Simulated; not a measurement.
Results of a calculation; reference values are marked as such.
Problem. These are the eigenvalues of the occupied orbitals of an atom or ion with whole-number occupations (eV). Code: a radial shooting solver on a logarithmic mesh with Libxc functionals. Model: Dirac Kohn-Sham, BLYP, spin-unpolarised, spherical densities, finite nucleus; Fermi nuclear charge, rms radius of each element as measured or else 0.836 A^(1/3) + 0.57 fm.

orbital  eigenvalue
1s1/2     -101125.3
2s1/2     -18495.79
2p1/2     -17815.22
2p3/2     -14905.71
3s1/2     -4573.151
3p1/2     -4261.492
3p3/2     -3601.347
3d3/2     -3092.879
3d5/2     -2955.284
4s1/2     -1117.674
4p1/2     -979.2731
4p3/2     -812.2449
4d3/2     -587.6676
4d5/2     -556.5887
4f5/2     -262.9704
4f7/2     -255.3492
5s1/2     -236.2019
5p1/2     -185.2798
5p3/2     -149.4226
5d3/2      -75.7859
5d5/2      -70.8042
6s1/2      -43.2525
6p1/2      -30.1524
6p3/2      -25.1245

Which element is it, and in what charge state? The configuration may be excited. Open shells, if any, fill j = l - 1/2 first.

Solution. Z = 87, francium, charge +2: Fr2+ in [Hg] 6p5. The list shows which subshells hold electrons but not how many an open one holds; the 1s level, -3716.3 hartree, gives Z - s = 86.2 by -(Z - s)^2/2, which with screening and relativity narrows Z to a few neighbours, and the depths of the outer levels then fix element, charge and occupations together.

Timing: the calculation behind this took 0.23 s (wall time) on one thread (processor not recorded).
